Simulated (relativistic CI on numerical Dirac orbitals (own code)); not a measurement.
**One change at a time: Cm LXXX**

Base calculation: Dirac-Coulomb-Breit CI, KLI orbitals optimised for each configuration, a model potential for QED, unscaled Slater integrals.

CI space (outside the closed core [Ne]): 3s²3p⁵, 3s²3p⁴3d, 3s3p⁶, 3s3p⁵3d, 3s3p⁴3d², 3p⁶3d, 3s²3p³3d4p, 3s²3p⁴4s, 3s3p⁴3d4s, 3s²3p⁴4p, 3p⁶4s, 3s²3p⁴4d, 3p⁶4p, 3s²3p⁴4f, 3s3p⁵4s, 3p⁵3d4p, 3s3p⁵4p, 3s3p⁵4d, 3s3p⁵4f, 3s²3p⁴5s, 3s²3p³4s4p, 3s²3p⁴5p, 3s²3p⁴5d, 3s²3p⁴5f, 3s²3p⁴5g, 3s3p⁴4s², 3s3p⁵5s, 3s²3p⁴6s, 3s²3p³3d², 3s²3p²3d³, 3s3p³3d³, 3s²3p²3d²4s, 3s²3p²3d²4p, 3s²3p²3d²4d, 3p⁵3d², 3p⁴3d³, 3p⁴3d²4s, 3p⁴3d²4p, 3p⁴3d²4d, 3s²3p³3d4s, 3s3p³3d²4s, 3s²3p²3d4s², 3s²3p²3d4s4p, 3s²3p²3d4s4d, 3p⁵3d4s, 3p⁴3d4s², 3p⁴3d4s4p, 3p⁴3d4s4d, 3s²3p³4s², 3s3p³3d4s², 3s²3p²4s²4p, 3s²3p²4s²4d, 3s²3p³4p², 3s²3p²3d4p², 3s3p³3d4p², 3s²3p²4s4p², 3s²3p²4p³, 3s²3p²4p²4d. Double excitations out of closed p, d and f shells are left out; levels of such configurations are missing from the list, as are those of other unlisted configurations, and high levels can miss mixing partners. These lack a partner that the ground configuration has and come out too high: 3s²3p⁴4f, 3s3p⁵4p, 3s3p⁵4d, 3s3p⁵4f, 3s²3p⁴5s.

Variants: (1) P86 correlation estimate; (2) one mean potential for all configurations; (3) non-relativistic limit. Shifts of the energy above 3s²3p⁵ ²P°3/2, in eV, for the lowest level and the first level of each name with at least 55 % of one term (blank where a level changes its place among those of its configuration and J or its character, or is not in the variant):

```json
{"Level": "3s²3p⁵ ²P°3/2", "Base": "0.00", "Δ(1)": "0.00", "Δ(2)": "0.00", "Δ(3)": "0.00"}
{"Level": "3s²3p⁴3d ⁴F9/2", "Base": "598.66", "Δ(1)": "+0.48", "Δ(2)": "-0.49", "Δ(3)": "-296.34"}
{"Level": "3s²3p⁴3d ²P1/2", "Base": "612.41", "Δ(1)": "+0.48", "Δ(2)": "-0.49", "Δ(3)": "-307.67"}
{"Level": "3s²3p⁴3d ²D5/2", "Base": "640.51", "Δ(1)": "+0.48", "Δ(2)": "-0.49", "Δ(3)": ""}
{"Level": "3s²3p⁵ ²P°1/2", "Base": "1269.54", "Δ(1)": "+0.01", "Δ(2)": "0.00", "Δ(3)": "-1269.54"}
{"Level": "3s3p⁶ ²S1/2", "Base": "1562.15", "Δ(1)": "+0.30", "Δ(2)": "-0.10", "Δ(3)": "-1355.05"}
{"Level": "3s²3p⁴3d ⁴D1/2", "Base": "1586.75", "Δ(1)": "+0.45", "Δ(2)": "-0.41", "Δ(3)": ""}
{"Level": "3s²3p⁴3d ²G7/2", "Base": "1608.52", "Δ(1)": "+0.46", "Δ(2)": "-0.48", "Δ(3)": "-1290.11"}
```

At this charge energies of transitions that change n are usually good to better than 1 %, and those within a shell (Δn = 0) to a few per cent.

Ionisation energy from the two ground configurations alone: base 10918.5 eV; P86 correlation estimate 10920.8 eV. The NIST ASD value (theoretical) is 10920 eV.

LS names give the leading component of a level, which can be under half, so a name can repeat, a term be missing and a line seem to break the LS rules.

Cost: 4 timed runs behind this took 12 to 13 s of wall time each, on one thread of Intel Xeon Platinum 8488C (Sapphire Rapids). The hosts were shared with other jobs, which can slow a run.
